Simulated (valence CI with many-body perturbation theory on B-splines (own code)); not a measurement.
E1 line list for Hs⁷⁷⁺

Method: configuration interaction combined with many-body perturbation theory (CI+MBPT): three valence electrons over a frozen Dirac-Fock core [Ar] 3d10, a basis of 11 s, 11 p, 10 d, 8 f, 5 g, 2 h functions for each j, with the one-electron correlation potential Σ1, the two-electron term Σ2, the three-electron term Σ3, Breit, model QED; selected CI, second order for the rest, scaled by the run's own slope (own B-spline code, finite nucleus).

The last digits are not significant, and no measured levels were compared; by estimate large intervals hold to a few tenths of a per cent, small ones and those within an open d or f shell to about a per cent.

Lines 101 to 150 of 556 in falling wavelength, among levels below 2939.4 eV, chosen from the strongest by gf and those to the six lowest levels. Wavelengths and rates use the calculated energies. Electric multipoles are in the length gauge with retardation, E1 and E2 with the static RPA response of the core. Weak lines are less certain than strong ones. Lines between different terms over intervals too small for the method are left out, as are lines whose strength nearly cancels. Where a level lies close to another of its J and parity, the split of strength between their lines is uncertain. The highest levels of a list are the least certain.

Levels are named by their leading jj configuration (3d3/2^4 stands for four electrons in 3d with j = 3/2), which in mixed levels can hold well under half, so a name can repeat and another be missing. Letters in brackets count levels of one name in rising energy.

```
λ vac (nm)                          Upper                          Lower   A (s⁻¹)  S (a.u.) with core polarisation  S without
     3.686     (4s 4p3/2 4f7/2) J=5/2 [a]     (4s 4p3/2 4d5/2) J=3/2 [a]  4.68e+11                         6.94e-02   7.20e-02
     3.658             (4s^2 4f7/2) J=7/2             (4s^2 4d5/2) J=5/2  6.92e+11                         1.34e-01   1.39e-01
     3.652          (4p1/2^2 4f7/2) J=7/2          (4p1/2^2 4d5/2) J=5/2  5.13e+11                         9.86e-02   1.02e-01
     3.648     (4s 4p1/2 4f7/2) J=7/2 [a]     (4s 4p1/2 4d5/2) J=5/2 [a]  6.15e+11                         1.18e-01   1.22e-01
     3.644     (4s 4p3/2 4f7/2) J=7/2 [a]     (4s 4p3/2 4d5/2) J=5/2 [a]  4.05e+11                         7.73e-02   8.01e-02
     3.642     (4s 4d3/2 4f7/2) J=5/2 [b]     (4s 4d3/2 4d5/2) J=5/2 [b]  1.86e+11                         2.67e-02   2.77e-02
     3.640         (4s 4p1/2 4f7/2) J=9/2         (4s 4p1/2 4d5/2) J=7/2  5.14e+11                         1.22e-01   1.27e-01
     3.639     (4s 4d3/2 4f7/2) J=7/2 [b]     (4s 4d3/2 4d5/2) J=7/2 [b]  1.03e+11                         1.97e-02   2.04e-02
     3.635  (4p1/2 4p3/2 4f7/2) J=7/2 [b]  (4p1/2 4p3/2 4d5/2) J=5/2 [a]  3.88e+11                         7.36e-02   7.62e-02
     3.633  (4p1/2 4p3/2 4f7/2) J=5/2 [a]  (4p1/2 4p3/2 4d5/2) J=3/2 [a]  5.37e+11                         7.62e-02   7.90e-02
     3.625     (4s 4d3/2 4f7/2) J=5/2 [a]     (4s 4d3/2 4d5/2) J=3/2 [a]  3.94e+11                         5.55e-02   5.76e-02
     3.610     (4s 4d3/2 4f7/2) J=7/2 [a]     (4s 4d3/2 4d5/2) J=5/2 [a]  3.75e+11                         6.97e-02   7.22e-02
     3.606     (4s 4d3/2 4f7/2) J=9/2 [b]     (4s 4d3/2 4d5/2) J=7/2 [b]  4.34e+11                         1.00e-01   1.04e-01
     3.599     (4s 4p3/2 4f7/2) J=9/2 [b]     (4s 4p3/2 4d5/2) J=7/2 [b]  5.53e+11                         1.27e-01   1.32e-01
     3.582         (4s 4p3/2 4f7/2) J=3/2     (4s 4p3/2 4d5/2) J=3/2 [a]  3.05e+11                         2.76e-02   2.87e-02
     3.571     (4s 4p3/2 4f7/2) J=5/2 [a]     (4s 4p3/2 4d5/2) J=5/2 [a]  2.38e+11                         3.21e-02   3.33e-02
     3.568     (4s 4d3/2 4f7/2) J=9/2 [a]     (4s 4d3/2 4d5/2) J=7/2 [a]  3.62e+11                         8.12e-02   8.41e-02
     3.553     (4p1/2 4p3/2 4f7/2) J=11/2      (4p1/2 4p3/2 4d5/2) J=9/2  5.98e+11                         1.59e-01   1.64e-01
     3.543  (4p1/2 4p3/2 4f7/2) J=9/2 [a]  (4p1/2 4p3/2 4d5/2) J=7/2 [a]  7.39e+11                         1.62e-01   1.68e-01
     3.533  (4p1/2 4p3/2 4f7/2) J=9/2 [b]      (4p1/2 4p3/2 4d5/2) J=9/2  1.50e+11                         3.27e-02   3.39e-02
     3.521        (4s 4d3/2 4f7/2) J=11/2         (4s 4p3/2 4f5/2) J=9/2  3.64e+11                         9.40e-02   9.74e-02
     3.517        (4s 4p3/2 4f7/2) J=11/2         (4s 4p3/2 4d5/2) J=9/2  7.27e+11                         1.87e-01   1.94e-01
     3.506  (4p1/2 4p3/2 4f7/2) J=7/2 [a]  (4p1/2 4p3/2 4d5/2) J=7/2 [a]  1.47e+11                         2.50e-02   2.59e-02
     3.501  (4p1/2 4p3/2 4f7/2) J=5/2 [b]  (4p1/2 4p3/2 4d5/2) J=5/2 [a]  2.06e+11                         2.62e-02   2.71e-02
     3.466     (4s 4p3/2 4f7/2) J=9/2 [b]     (4s 4p3/2 4d5/2) J=7/2 [a]  2.29e+11                         4.70e-02   4.88e-02
     3.456     (4s 4p3/2 4f7/2) J=9/2 [a]         (4s 4p3/2 4d5/2) J=9/2  2.10e+11                         4.29e-02   4.45e-02
     3.154        (4s 4d5/2 4f5/2) J=11/2     (4s 4p3/2 4f7/2) J=9/2 [a]  1.68e+11                         3.13e-02   3.25e-02
     3.091     (4s 4p1/2 4d5/2) J=5/2 [a]     (4s 4p1/2 4p3/2) J=3/2 [b]  1.98e+10                         1.73e-03   1.80e-03
     3.059     (4s 4d3/2 4d5/2) J=7/2 [b]     (4s 4p3/2 4d3/2) J=5/2 [b]  1.99e+11                         2.25e-02   2.34e-02
     3.057     (4s 4d5/2 4f5/2) J=9/2 [b]     (4s 4p3/2 4f7/2) J=7/2 [a]  5.20e+11                         7.33e-02   7.62e-02
     3.054     (4s 4p3/2 4d5/2) J=3/2 [a]             (4s 4p3/2^2) J=3/2  7.08e+11                         3.98e-02   4.14e-02
     3.047             (4s 4d5/2^2) J=5/2     (4s 4p3/2 4d5/2) J=3/2 [b]  6.96e+11                         5.83e-02   6.06e-02
     3.042         (4s 4d5/2 4f7/2) J=7/2     (4s 4p3/2 4f7/2) J=7/2 [b]  6.00e+11                         6.67e-02   6.93e-02
     3.018      (4p1/2 4d3/2 4d5/2) J=7/2      (4p1/2 4p3/2 4d3/2) J=7/2  3.67e+11                         3.98e-02   4.13e-02
     3.012     (4s 4d3/2 4f7/2) J=7/2 [b]  (4p1/2 4p3/2 4d5/2) J=5/2 [b]  4.37e+11                         4.72e-02   4.90e-02
     3.009          (4p1/2 4d5/2^2) J=3/2      (4p1/2 4p3/2 4d5/2) J=1/2  8.04e+11                         4.32e-02   4.49e-02
     3.005             (4s 4d5/2^2) J=9/2     (4s 4p3/2 4d5/2) J=7/2 [b]  1.08e+12                         1.45e-01   1.51e-01
     3.002      (4p1/2 4d3/2 4d5/2) J=9/2      (4p1/2 4p3/2 4d3/2) J=7/2  2.37e+11                         3.17e-02   3.29e-02
     3.000     (4s 4d3/2 4d5/2) J=5/2 [b]     (4s 4p3/2 4d3/2) J=5/2 [b]  5.66e+11                         4.53e-02   4.71e-02
     2.999             (4s 4d5/2^2) J=3/2     (4s 4p3/2 4d5/2) J=5/2 [b]  5.02e+11                         2.67e-02   2.78e-02
     2.998      (4p1/2 4d3/2 4f5/2) J=3/2          (4p1/2 4d3/2^2) J=3/2  4.19e+11                         2.23e-02   2.31e-02
     2.998             (4s 4d5/2^2) J=7/2     (4s 4p3/2 4d5/2) J=5/2 [b]  2.97e+12                         3.15e-01   3.28e-01
     2.994     (4s 4d5/2 4f5/2) J=9/2 [b]     (4s 4p3/2 4f5/2) J=7/2 [b]  2.26e+12                         3.00e-01   3.12e-01
     2.994          (4p1/2 4d5/2^2) J=5/2  (4p1/2 4p3/2 4d5/2) J=3/2 [b]  9.58e+11                         7.61e-02   7.91e-02
     2.994     (4s 4d5/2 4f5/2) J=5/2 [b]     (4s 4p3/2 4f5/2) J=3/2 [b]  7.66e+11                         6.09e-02   6.33e-02
     2.990     (4s 4d3/2 4d5/2) J=7/2 [a]         (4s 4p3/2 4d3/2) J=7/2  3.13e+11                         3.31e-02   3.43e-02
     2.990  (4p1/2 4d3/2 4d5/2) J=5/2 [b]  (4p1/2 4p3/2 4d3/2) J=5/2 [b]  3.81e+11                         3.02e-02   3.13e-02
     2.978     (4s 4d5/2 4f5/2) J=7/2 [b]     (4s 4p3/2 4f5/2) J=5/2 [b]  1.58e+12                         1.64e-01   1.71e-01
     2.978          (4p1/2 4d5/2^2) J=7/2  (4p1/2 4p3/2 4d5/2) J=5/2 [b]  2.48e+12                         2.59e-01   2.69e-01
     2.977          (4p1/2 4d5/2^2) J=9/2  (4p1/2 4p3/2 4d5/2) J=7/2 [b]  2.57e+12                         3.35e-01   3.48e-01
```

The calculation behind this needed 84 s of wall time on one thread of AMD EPYC 7R43 (Zen 3). The host was shared with other jobs, which can slow a run.
